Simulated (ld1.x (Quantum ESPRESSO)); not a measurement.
At: RRKJ pseudisation with BP86, scalar-relativistic reference atom.

ld1.x (Quantum ESPRESSO) 7.5 input, shortened:

```
&input
   title='At', zed=85., rel=1, dft='BP', iswitch=3,
   config='[Xe] 4f14 5d10 6s2 6p4'
 /
 &inputp
   pseudotype=2, tm=.false., rho0=0.005, lloc=2,
   nlcc=.true.
 /
3
6S  1  0   2.00   0.00  1.65  1.65  0.0
6P  2  1   4.00   0.00  1.70  1.70  0.0
5D  3  2  10.00   0.00  1.20  1.20  0.0
 &test
   configts(1)='5d10 6s2 6p4'
 /
```

Poles of the logarithmic derivatives, all-electron (AE) and pseudo (PS). s: poles at 3.0 (AE) and 2.5 (PS) Ry. p: poles at no energy (AE) and -2.3 (PS) Ry. d: poles at -2.9 (AE) and -2.9 (PS) Ry. Test radius 1.85 bohr.

- Cutoffs needed: 100 Ry and 140 Ry (the cutoffs (Ry, on a coarse ladder) from which the occupation-weighted sum of valence levels, in a spherical-Bessel basis at the reference potential, stays within 10 and 1 mRy of its value at 400 Ry)
- Ghost test: ghost states, extra bound levels that the all-electron valence spectrum of the same l lacks: s at -120.1 eV, p at -31.4 eV; a true bound ghost makes a file unfit for plane-wave use (spherical-Bessel basis up to 400 Ry, 20 bohr box)
- Largest excitation error: -424 meV (all-electron minus pseudo) for 5d9 6s2 6p6, out of 7 test configurations

Cost: the calculation behind this needed 3 s (wall time) on one thread (processor not recorded).
